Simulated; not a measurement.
Someone proposes this structure and relaxes it. Cl4HSi2 (intended: SMILES Cl[SiH][Si](Cl)(Cl)Cl), every atom displaced at random, sigma 0.30 A.

```xyz
7

Cl     2.5575    -0.9941     0.1261
Si     1.3437     0.0150    -0.1318
Si    -1.0714    -0.2592     0.1481
Cl    -0.9131    -0.5250     1.6201
Cl    -1.8341    -1.2566    -1.1219
Cl    -2.1199     1.6168    -0.1582
H      2.0374     1.4031    -0.4825
```
Charge 0, spin multiplicity 2.

Problem. Where does a relaxation with PBE0/def2-TZVP, unrestricted take it?

Solution. After 15 energy evaluations the energy has fallen by 299.6 kcal/mol and the intended bonds are there. The end point (C1): minimum.

Final geometry:
Distances (Å): Cl1–Si2 2.051, Si2–Si3 2.332, Si2–H7 1.489, Si3–Cl4 2.041, Si3–Cl5 2.037, Si3–Cl6 2.043; angles (°): Cl1–Si2–Si3 110.5, Cl1–Si2–H7 108.7, Si3–Si2–H7 112.0, Si2–Si3–Cl4 113.7, Si2–Si3–Cl5 109.9, Si2–Si3–Cl6 107.2, Cl4–Si3–Cl5 108.2, Cl4–Si3–Cl6 108.6, Cl5–Si3–Cl6 109.2.

At the end point <S²> = 0.75. Bonds are judged by distance (1.2 times the sum of covalent radii, 1.32 for bridging hydrogen, 1.5 where pieces are held stiffly; atoms across a flat four-ring of two O, N, S or halogen bridges, and doubly bridged s-block atoms, are not joined).
